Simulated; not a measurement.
Calculated with an electronic-structure code (gas phase, PBE0-D4/def2-TZVP geometries, no zero-point term in ΔE). CCSD(T)/CBS is the MP2 limit (def2-TZVPP, def2-QZVPP) plus CCSD(T) − MP2 in def2-TZVPP, frozen cores. This one scheme is used for every species. DFT in def2-TZVPP. B3LYP here is the variant with VWN-RPA as its local correlation; programs differ in this. Scalar relativity is left out up to krypton. One conformer a species, not always the lowest.

Consider the redistribution: `[F][AlH][SH]` + `C[N](C)[ZnH]` → `C[N](C)[AlH][SH]` + `[F][ZnH]`.

| level | ΔE (kcal/mol) |
| --- | --- |
| LDA (SPW92) | 5.2 |
| revPBE | 5.0 |
| B3LYP | 5.2 |
| r2SCAN0 | 4.8 |
| HF/def2-SVP | 4.0 |
| MP2/def2-SVP | 5.4 |
| CCSD/def2-SVP | 4.5 |
| MP2/CBS(def2) | 5.4 |

Task: What does CCSD(T)/CBS give? (Best estimate.)

Result: The calculation gave: +4.4 kcal/mol. The listed levels differ from it by 0.8, 0.6, 0.8, 0.4, -0.4, 1.0, 0.1, 1.0 kcal/mol.

Largest T1 diagnostic among the species: 0.018.

Leaving LDA and LC-ωPBE aside and taking each functional with its dispersion term where it has one, the values, not all of them listed here, spread over 1.5 kcal/mol, from B97M-V to B2PLYP. In def2-TZVPP, CCSD(T) changes the Hartree–Fock value by +1.4 kcal/mol (the triples alone add +0.1 kcal/mol) and MP2 by +2.5 kcal/mol.

Wall-clock times of runs on species here (3 to 13 atoms): PBE0-D4/def2-TZVPP single point (4 runs), 0.81 to 16 s each on 2 to 4 threads, plus one NVIDIA H100 GPU for one of the runs; CCSD(T)/def2-QZVPP single point, 4.3 min on 2 threads. They ran on AMD EPYC 7R13 or Arm Neoverse V2 (where recorded). Some hosts and some GPUs were shared, so the times are rough. The program was a development build.
